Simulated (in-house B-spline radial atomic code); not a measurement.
Settings and results of a run for Fr5+. Method: Dirac-Kohn-Sham B97-1, spherical fractional occupations, exact exchange averaged over the configuration, Fermi nucleus of rms radius 5.6951 fm. Calculated with a radial B-spline atomic code at the basis-set limit.

Command:
```bash
python run_scf.py task.json out
```
Settings (nuclear radius in fm, mass in u):
```
Z                87
configuration    [Xe] 4f14 5d10 6s2 6p2
hamiltonian      dirac
method           b97_1
spin_polarised   False
nucleus          fermi
rms_radius       5.6951
atomic_mass      223.01973
speed_of_light   137.035999084
exact_exchange   averaged over the configuration
```

Output (hartree, bohr):
```
 radial grid: 70 intervals, B-splines of order 8, outer radius 33.6842 bohr

 iter        energy (Eh)    residual
    1      -24305.847235    1.23e+00
    2      -24310.529056    2.49e-01
    3      -24311.554820    5.90e-02
    4      -24311.622601    1.79e-02
    5      -24311.629519    7.09e-03
    6      -24311.630557    7.22e-04
    7      -24311.630563    2.87e-04
    8      -24311.630564    1.26e-05
    9      -24311.630564    6.12e-07

 total energy                    -24311.63056
 kinetic                           28938.0812
 electron-nucleus                 -61873.6265
 Hartree                            9053.8259
 exact exchange                      -88.2787
 exchange-correlation               -341.6325

 first-order corrections (not in the total)
   Gaunt                            34.3059
   retardation                      -3.6325
   frequency dependence             -0.7523
   self-energy                      26.7558
   Uehling                          -6.1472
   Wichmann-Kroll                    0.3058
   recoil                            0.0349

 orbital      occ     eigenvalue          <r>       <r^2>       <1/r>       r_max    small
 1s1/2      2.000     -3722.8581    0.0148049 0.000305782     111.264    0.008954  1.12e-01
 2s1/2      2.000      -683.4795     0.061484  0.00454546     27.8179     0.05277  2.61e-02
 2p1/2      2.000      -657.9997    0.0501284  0.00316704     27.7732     0.03817  2.62e-02
 2p3/2      4.000      -551.0973     0.059675  0.00433876     21.3608     0.04647  2.26e-02
 3s1/2      2.000      -170.6891     0.159847   0.0293883     10.1738      0.1486  8.87e-03
 3p1/2      2.000      -159.0712     0.150628   0.0265526     10.0847       0.138  8.83e-03
 3p3/2      4.000      -134.7595     0.167902    0.032762     8.39901      0.1546  7.78e-03
 3d3/2      4.000      -115.9089     0.145325   0.0247873      8.2984      0.1195  7.67e-03
 3d5/2      6.000      -110.8490       0.1505   0.0264556     7.93946      0.1239  7.40e-03
 4s1/2      2.000       -43.1127     0.350032    0.138439     4.34356      0.3322  3.14e-03
 4p1/2      2.000       -37.9562     0.349564    0.139179     4.23522      0.3288  3.04e-03
 4p3/2      4.000       -31.7820     0.384733    0.168187     3.65675      0.3617  2.64e-03
 4d3/2      4.000       -23.4296     0.384744    0.170775     3.46932      0.3509  2.44e-03
 4d5/2      6.000       -22.2781     0.395688    0.180392     3.34334      0.3606  2.33e-03
 5s1/2      2.000       -10.3267     0.751131     0.63096      1.8699      0.7054  9.27e-04
 5p1/2      2.000        -8.4093     0.789431    0.700249     1.75586      0.7316  8.39e-04
 5p3/2      4.000        -7.0787     0.870114    0.850188     1.54646       0.804  7.10e-04
 4f5/2      6.000       -11.3441     0.394002    0.183403     3.04536       0.312  1.98e-03
 4f7/2      8.000       -11.0620     0.399677    0.188596     2.99789      0.3164  1.94e-03
 5d3/2      4.000        -4.2732      1.00423     1.14684     1.31288      0.8907  5.33e-04
 5d5/2      6.000        -4.0848      1.03466      1.2171     1.26756      0.9164  5.04e-04
 6s1/2      2.000        -2.9003      1.65797     3.05591    0.793984        1.54  2.25e-04
 6p1/2      0.667        -2.3624      1.83117     3.73442    0.712127       1.686  1.86e-04
 6p3/2      1.333        -2.1227      2.00321     4.46141    0.641621       1.853  1.58e-04
```

Time taken, with all properties: 4.8 s on 1 thread of Arm Neoverse N1, on a shared host.

For the Dirac Hamiltonian the kinetic term is c α·p + (β - 1)c².
